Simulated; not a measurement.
No IV, configuration [Rn] 5f13. Calculated with a radial shooting solver on a logarithmic mesh with Libxc functionals: Dirac Kohn-Sham, BLYP, spin-unpolarised, spherical densities, point nucleus; open shells fill j = l - 1/2 first.

Unscreened Slater integrals over Kohn-Sham orbitals (eV). Large and small components are both included.

F0(5f7/2,5f7/2): 24.146
F2(5f7/2,5f7/2): 11.927
F4(5f7/2,5f7/2): 7.7822
F6(5f7/2,5f7/2): 5.7144
F0(5f7/2,5f5/2): 24.518
F2(5f7/2,5f5/2): 12.122
F4(5f7/2,5f5/2): 7.9152
G2(5f7/2,5f5/2): 12.098
G4(5f7/2,5f5/2): 7.9030
G6(5f7/2,5f5/2): 5.8063
F0(5f7/2,6p3/2): 17.889
F2(5f7/2,6p3/2): 7.4333
G2(5f7/2,6p3/2): 4.4393
G4(5f7/2,6p3/2): 3.3227
F0(5f7/2,6p1/2): 20.414
G4(5f7/2,6p1/2): 4.9186
F0(5f5/2,5f5/2): 24.906
F2(5f5/2,5f5/2): 12.337
F4(5f5/2,5f5/2): 8.0652
F0(5f5/2,6p3/2): 18.023
F2(5f5/2,6p3/2): 7.3334
G2(5f5/2,6p3/2): 4.1952
G4(5f5/2,6p3/2): 3.1684
F0(5f5/2,6p1/2): 20.616
G2(5f5/2,6p1/2): 6.5442
F0(6p3/2,6p3/2): 15.473
F2(6p3/2,6p3/2): 8.4653
F0(6p3/2,6p1/2): 16.733
G2(6p3/2,6p1/2): 8.2547
F0(6p1/2,6p1/2): 18.534

The run behind this took 0.25 s on one thread (processor not recorded).
